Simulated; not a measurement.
Values are calculated unless marked as measured or tabulated.
Species: the gallium ion Ga+. Configuration: [Ar] 3d10 4s2.

Code: a radial shooting solver on a logarithmic mesh with Libxc functionals. Model: Dirac Kohn-Sham, exchange-only LDA, spin-unpolarised, spherical densities, finite nucleus; Fermi nuclear charge, rms radius 3.9973 fm.

Energy parts (Ry):
part                   energy
total             -3876.51695
kinetic            3955.91010
electron-nucleus  -9350.99561
Hartree            1657.98942
exchange           -139.42087

Orbitals (lengths in bohr, moments of r in powers of bohr):
orbital  occ.  eigenvalue (Ry)      <r>  small-component weight
1s1/2       2        -750.6798  0.04867                1.25e-02
2s1/2       2        -93.04870   0.2180                2.40e-03
2p1/2       2        -82.51706   0.1885                2.40e-03
2p3/2       4        -80.48942   0.1920                2.35e-03
3s1/2       2        -11.32195   0.6532                5.44e-04
3p1/2       2         -7.91940   0.6729                4.96e-04
3p3/2       4         -7.65210   0.6839                4.83e-04
3d3/2       4         -1.93950   0.8071                3.47e-04
3d5/2       6         -1.90552   0.8135                3.43e-04
4s1/2       2         -1.13510    2.229                5.70e-05
4p1/2       0         -0.61653    2.867                3.42e-05
4p3/2       0         -0.60419    2.910                3.33e-05
5s1/2       0         -0.25476    6.356                1.01e-05

The highest occupied level is 4s1/2 at -15.444 eV. The density falls to 0.001 e/bohr^3 at r = 3.76 bohr. For comparison, the ionisation energy in NIST's Atomic Spectra Database is 20.515 eV (measured). In exact Kohn-Sham theory the highest level is minus the ionisation energy, but local and semilocal functionals leave it too shallow, through self-interaction and a potential that decays too fast; potentials with the right tail come closer. Summed over all electrons, <r^2> = 24.72 bohr^2, which gives a Langevin (diamagnetic) susceptibility term of -19.6 x 10^-6 cm^3/mol.

The run behind this needed 0.12 s (wall time) on one thread (processor not recorded).
